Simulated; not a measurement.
Pulling on the Ge1–Br3 bond in BrFGe (SMILES [F][Ge][Br]) (multiplicity 1 held, fragments rigid). Energies count from the point at 2.367 Å.
Geometry at that point (charge 0, multiplicity 1):
```xyz
3

Ge     0.540    -0.456     0.812
F      1.491    -1.328    -0.388
Br    -0.877     0.758    -0.643
```

Restricted levels (R-, RO-) in cc, def2 and unpolarised 6-31G sets keep to the state of the molecule at rest. Active spaces are followed from a long bond inwards. Levels need not reach the same state.

Correlated levels freeze the cores. Filled d and f shells under p-block atoms count as core.

Run with an electronic-structure code.

R-PBE/cc-pVTZ gives 3.736 eV for the energy at R = 7.574 Å.

Q: How do the other levels lie against it? Give each less PBE: R-r2SCAN/cc-pVTZ, R-B3LYP/cc-pVTZ, R-wB97X-V/cc-pVTZ, R-MP2/cc-pVTZ, R-CCSD(T)/cc-pVTZ, SC-NEVPT2 on CASSCF(6,4)/cc-pVTZ, FIC-MRCISD+Q on CASSCF(6,4)/cc-pVTZ.

A: R-r2SCAN/cc-pVTZ 0.395; R-B3LYP/cc-pVTZ 0.366; R-wB97X-V/cc-pVTZ 1.750; R-MP2/cc-pVTZ 1.094; R-CCSD(T)/cc-pVTZ -6.331; SC-NEVPT2 on CASSCF(6,4)/cc-pVTZ 0.067; FIC-MRCISD+Q on CASSCF(6,4)/cc-pVTZ -0.125 eV. 5 of 7 lie above PBE; the widest gap is to R-CCSD(T)/cc-pVTZ. At this length restricted CCSD(T) has turned over and fallen below its own energy at 2.367 Å, which is a failure of the method on a closed-shell reference and not the bond's true energy.

Doubts at one or more of the structures used: a restricted determinant that unrestricted orbitals would lower (R-PBE/cc-pVTZ, R-r2SCAN/cc-pVTZ, R-B3LYP/cc-pVTZ, R-wB97X-V/cc-pVTZ, R-MP2/cc-pVTZ, R-CCSD(T)/cc-pVTZ); other coupled-cluster roots lie near (R-CCSD(T)/cc-pVTZ); T1 above 0.05 (R-CCSD(T)/cc-pVTZ); active orbitals that take no part (SC-NEVPT2 on CASSCF(6,4)/cc-pVTZ, FIC-MRCISD+Q on CASSCF(6,4)/cc-pVTZ).
